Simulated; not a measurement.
Nudged elastic band run: Pd16CF2

input.yaml

```yaml
crystal:
  lattice:
    - [7.78, 0.0, 0.0]
    - [0.0, 5.501291, 0.0]
    - [0.0, 0.0, 16.125968]
  atoms:
    - { symbol: Pd, position: [0.25, 0.25, 0.0620118] }
    - { symbol: Pd, position: [0.75, 0.25, 0.0620118] }
    - { symbol: Pd, position: [0.25, 0.75, 0.0620118] }
    - { symbol: Pd, position: [0.75, 0.75, 0.0620118] }
    - { symbol: Pd, position: [-2.257e-05, 0.00047504, 0.14272769] }
    - { symbol: Pd, position: [0.49997401, 0.00063964, 0.14509323] }
    - { symbol: Pd, position: [-6.703e-05, 0.49933009, 0.14272923] }
    - { symbol: Pd, position: [0.49998083, 0.49912251, 0.14504938] }
    - { symbol: Pd, position: [0.25157956, 0.24985211, 0.23532727] }
    - { symbol: Pd, position: [0.7481862, 0.24954375, 0.23536947] }
    - { symbol: Pd, position: [0.25105332, 0.74968775, 0.23382785] }
    - { symbol: Pd, position: [0.74873406, 0.74978088, 0.23386075] }
    - { symbol: Pd, position: [-0.00012428, -0.00069503, 0.31629237] }
    - { symbol: Pd, position: [0.49920539, -0.0039311, 0.3235685] }
    - { symbol: Pd, position: [-0.00012308, 0.50004721, 0.31628627] }
    - { symbol: Pd, position: [0.50036461, 0.50298052, 0.32339377] }
    - { symbol: C, position: [0.49864062, 0.74915205, 0.41391536] }
    - { symbol: F, position: [0.63655196, 0.75144296, 0.46471074] }
    - { symbol: F, position: [0.35959555, 0.74646028, 0.46397401] }
basis:
  ecutwfc: 420.0
kpoints:
  mp_grid: { grid: [2, 3, 1] }
hamiltonian:
  xc: pbe
  pseudopotentials: { kind: paw, paw: { folder: soft_1 } }
scf:
  occupations: { method: gaussian, width: 0.05 }
  lower_state_search: "off"
neb:
  images: 7
  f_tol: 0.05
  initial_path: idpp
  max_iterations: 18
  optimiser: fire
  constraints: [{ sites: [0, 1, 2, 3] }]
  final_atoms:
    - { symbol: Pd, position: [0.25, 0.24999999, 0.06201178] }
    - { symbol: Pd, position: [0.75, 0.24999999, 0.06201178] }
    - { symbol: Pd, position: [0.25, 0.74999997, 0.06201178] }
    - { symbol: Pd, position: [0.75, 0.74999997, 0.06201178] }
    - { symbol: Pd, position: [0.00421092, -0.0009207, 0.14245877] }
    - { symbol: Pd, position: [0.49583691, 0.00092568, 0.14682541] }
    - { symbol: Pd, position: [0.00420141, 0.50094454, 0.1424669] }
    - { symbol: Pd, position: [0.49584753, 0.49908836, 0.14680917] }
    - { symbol: Pd, position: [0.24740305, 0.25002695, 0.2367611] }
    - { symbol: Pd, position: [0.74596683, 0.25000251, 0.22928194] }
    - { symbol: Pd, position: [0.25235706, 0.74998128, 0.24491604] }
    - { symbol: Pd, position: [0.74398654, 0.75005865, 0.23056703] }
    - { symbol: Pd, position: [-0.01652919, 0.00282453, 0.31553691] }
    - { symbol: Pd, position: [0.51415073, 0.00209129, 0.33067414] }
    - { symbol: Pd, position: [-0.01656546, 0.49725363, 0.31554681] }
    - { symbol: Pd, position: [0.51443834, 0.49804787, 0.33064783] }
    - { symbol: C, position: [0.35221401, 0.74988927, 0.35811566] }
    - { symbol: F, position: [0.5409882, 0.24999254, 0.4328033] }
    - { symbol: F, position: [0.26209618, 0.74965569, 0.42829018] }
  order_check: false
```

Run as:

```bash
$ dft run input.yaml --threads 4 --pin off --max-ram 10240MiB --backend cpu --events-out ev --progress --plain --runs-dir out
```

Output, in part (warnings, iteration lines):

```
NEB end point (image 0): max|allowed force component| = 1.700e-2 eV/Å (the criterion of neb.relax_end_points is 1.000e-2)
NEB end point (image 8): max|allowed force component| = 2.460e-2 eV/Å (the criterion of neb.relax_end_points is 1.000e-2)
NEB iter   1: max|band force component| = 2.067e0 eV/Å  barrier→ = 1.8823 eV  barrier← = 1.5753 eV  Δτ_max = 0.0380 Å  (154 SCF iters)
NEB iter   2: max|band force component| = 1.806e0 eV/Å  barrier→ = 1.7941 eV  barrier← = 1.4871 eV  Δτ_max = 0.0701 Å  (70 SCF iters)
NEB iter   3: max|band force component| = 1.782e0 eV/Å  barrier→ = 1.7266 eV  barrier← = 1.4197 eV  Δτ_max = 0.0969 Å  (78 SCF iters)
NEB iter   4: max|band force component| = 3.200e0 eV/Å  barrier→ = 1.6346 eV  barrier← = 1.3276 eV  Δτ_max = 0.0159 Å  (79 SCF iters)
NEB iter   5: max|band force component| = 2.050e0 eV/Å  barrier→ = 1.6280 eV  barrier← = 1.3210 eV  Δτ_max = 0.0261 Å  (48 SCF iters)
NEB iter   6: max|band force component| = 9.873e-1 eV/Å  barrier→ = 1.6165 eV  barrier← = 1.3096 eV  Δτ_max = 0.0281 Å  (57 SCF iters)
NEB iter   7: max|band force component| = 9.651e-1 eV/Å  barrier→ = 1.6025 eV  barrier← = 1.2956 eV  Δτ_max = 0.0042 Å  (59 SCF iters)
NEB iter   8: max|band force component| = 9.541e-1 eV/Å  barrier→ = 1.5993 eV  barrier← = 1.2924 eV  Δτ_max = 0.0084 Å  (44 SCF iters)
NEB iter   9: max|band force component| = 9.304e-1 eV/Å  barrier→ = 1.5933 eV  barrier← = 1.2864 eV  Δτ_max = 0.0125 Å  (52 SCF iters)
NEB iter  10: max|band force component| = 8.904e-1 eV/Å  barrier→ = 1.5853 eV  barrier← = 1.2783 eV  Δτ_max = 0.0165 Å  (55 SCF iters)
NEB iter  11: max|band force component| = 8.291e-1 eV/Å  barrier→ = 1.5760 eV  barrier← = 1.2690 eV  Δτ_max = 0.0201 Å  (56 SCF iters)
NEB iter  12: max|band force component| = 7.417e-1 eV/Å  barrier→ = 1.5662 eV  barrier← = 1.2593 eV  Δτ_max = 0.0231 Å  (57 SCF iters)
NEB iter  13: max|band force component| = 6.245e-1 eV/Å  barrier→ = 1.5569 eV  barrier← = 1.2499 eV  Δτ_max = 0.0282 Å  (59 SCF iters)
NEB iter  14: max|band force component| = 4.603e-1 eV/Å  barrier→ = 1.5478 eV  barrier← = 1.2408 eV  CI = image 4  Δτ_max = 0.0328 Å  (61 SCF iters)
NEB iter  15: max|band force component| = 3.693e-1 eV/Å  barrier→ = 1.5408 eV  barrier← = 1.2339 eV  CI = image 4  Δτ_max = 0.0353 Å  (63 SCF iters)
NEB iter  16: max|band force component| = 3.536e-1 eV/Å  barrier→ = 1.5369 eV  barrier← = 1.2299 eV  CI = image 4  Δτ_max = 0.0340 Å  (63 SCF iters)
NEB iter  17: max|band force component| = 3.780e-1 eV/Å  barrier→ = 1.5352 eV  barrier← = 1.2283 eV  CI = image 4  Δτ_max = 0.0044 Å  (62 SCF iters)
NEB iter  18: max|band force component| = 3.590e-1 eV/Å  barrier→ = 1.5342 eV  barrier← = 1.2273 eV  CI = image 4  Δτ_max = 0.0085 Å  (45 SCF iters)
Error: NEB band did not converge after 18 iterations: max|band force component| = 3.59e-1 eV/Å (threshold 5.0e-2); raise `neb.max_iterations` in a new run, which can start from the last band evaluated (`neb.initial_path`, with `crystal.atoms` and `neb.final_atoms` set to its first and last images), …
```

It did not converge within its limit. The band didn't meet its force threshold, so its energies are provisional: the largest band force was still 0.36 eV/Å, and over the last iterations the top stayed at 1.54 eV. Limits of this set-up: coarse k mesh, thin slab, slab without dipole correction, no dispersion correction for a molecule that may bind weakly.

Final band (atoms are numbered from 1 in the order of the input):

| image | path coordinate (Å) | energy (eV) | C17–F18 (Å) | Pd11–C17 (Å) | Pd14–F18 (Å) |
| --- | --- | --- | --- | --- | --- |
| 0 | 0.00 | 0.00 | 1.35 | 3.48 | 2.85 |
| 1 | 0.49 | 0.04 | 1.36 | 3.38 | 2.92 |
| 2 | 0.99 | 0.22 | 1.36 | 3.27 | 3.00 |
| 3 | 1.50 | 0.97 | 1.56 | 3.07 | 3.18 |
| 4 | 1.98 | 1.53 | 2.12 | 2.78 | 3.46 |
| 5 | 2.47 | 1.07 | 2.58 | 2.33 | 3.29 |
| 6 | 2.95 | 0.68 | 2.87 | 2.01 | 2.91 |
| 7 | 3.44 | 0.44 | 3.09 | 1.98 | 2.43 |
| 8 | 3.92 | 0.31 | 3.34 | 1.98 | 2.15 |

Time of the run: 27 min on 4 threads of Arm Neoverse V2, with other jobs on the host, peak memory 4.4 GiB.
